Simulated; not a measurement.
The selenium ion Se+, configuration [Ar] 3d10 4s2 4p(up 2, down 1) (spins set by hand, not the high-spin state). All-electron calculation, scalar-relativistic Kohn-Sham, PBE, spin-polarised, spherical densities, finite nucleus; Fermi nuclear charge, rms radius 4.14 fm. Program: a radial shooting solver on a logarithmic mesh with Libxc functionals.

X-ray form factor f0, the Fourier transform of the density (f0(0) = 33):

| sin(theta)/lambda (1/angstrom) | f0 (electrons) |
|---|---|
| 0.05 | 32.447 |
| 0.1 | 30.978 |
| 0.15 | 29.023 |
| 0.2 | 26.976 |
| 0.25 | 25.055 |
| 0.3 | 23.319 |
| 0.4 | 20.296 |
| 0.5 | 17.633 |
| 0.6 | 15.234 |
| 0.8 | 11.366 |
| 1 | 8.827 |
| 1.25 | 7.043 |
| 1.5 | 6.062 |
| 2 | 4.770 |

Timing: the run behind this took 0.23 s of wall time on one thread (processor not recorded).
